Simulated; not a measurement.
Isoelectronic series with 42 electrons, all held in the configuration [Kr] 4d5 5s1, which need not be the ground one along the series. All-electron calculation, Dirac Kohn-Sham, PBEsol, spin-unpolarised, spherical densities, point nucleus; open shells fill j = l - 1/2 first. Program: a radial shooting solver on a logarithmic mesh with Libxc functionals. Total energies (hartree) and mean radii <r> (bohr):

| ion | E (hartree) | 4d5/2 | 4d3/2 |
|---|---|---|---|
| Mo | -4047.03455 | 2.021 | 1.988 |
| Ag5+ | -5307.07591 | 1.138 | 1.128 |
| Te10+ | -6760.12950 | 0.8558 | 0.8485 |
| La15+ | -8411.0060 | 0.6961 | 0.6894 |
| Sm20+ | -10266.1841 | 0.5898 | 0.5834 |
| Ho25+ | -12333.6387 | 0.5130 | 0.5066 |
| Hf30+ | -14623.0357 | 0.4545 | 0.4480 |
| Ir35+ | -17146.0867 | 0.4082 | 0.4016 |
| Pb40+ | -19917.0730 | 0.3706 | 0.3638 |
| Fr45+ | -22953.6019 | 0.3394 | 0.3324 |
| U50+ | -26277.7160 | 0.3130 | 0.3058 |
| Bk55+ | -29917.5735 | 0.2904 | 0.2829 |
| No60+ | -33910.0996 | 0.2709 | 0.2631 |
| Bh65+ | -38305.4009 | 0.2537 | 0.2457 |
| Cn70+ | -43174.6377 | 0.2386 | 0.2303 |
| Ts75+ | -48625.4156 | 0.2251 | 0.2165 |

Cost: 16 timed runs behind this needed 0.13 to 0.15 s of wall time each (median 0.14 s), on one thread (processor not recorded).
